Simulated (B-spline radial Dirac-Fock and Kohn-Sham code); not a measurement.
## Cm³⁹⁺: scattering cross sections and density moments

System: Cm³⁹⁺, [Kr] 4d10 4f11.

Level of theory: Dirac-Fock densities; a radial B-spline solver.

* Sum of ⟨r⟩: 11.86 bohr
* Sum of ⟨r²⟩: 3.603 bohr²
* Sum of ⟨1/r⟩: 797.35 per bohr
* Langevin diamagnetic susceptibility: -2.85 × 10⁻⁶ cm³/mol
* Lamb shielding (α²/3)Σ⟨1/r⟩: 14150 ppm

Coherent scattering is the Thomson cross section weighted by f₀², without anomalous dispersion; incoherent scattering is Klein-Nishina weighted by S. The Lamb formula is the non-relativistic shielding expression. Electron correlation is left out. A dash stands where the photon energy is too low for the impulse approximation behind that column.

```
hν (keV)  coherent (b)  incoherent (b)  incoherent per electron (b)
       1          2155               –                            –
       2          2135               –                            –
       5          2008               –                            –
      10          1646               –                            –
      20         951.3           8.143                        0.143
      30         588.1           11.96                        0.210
     100         101.1           20.37                        0.357
     200         30.99           19.97                        0.350
```

Values without a named source are computed, but for edge energies of neutral atoms, which are taken from tables.
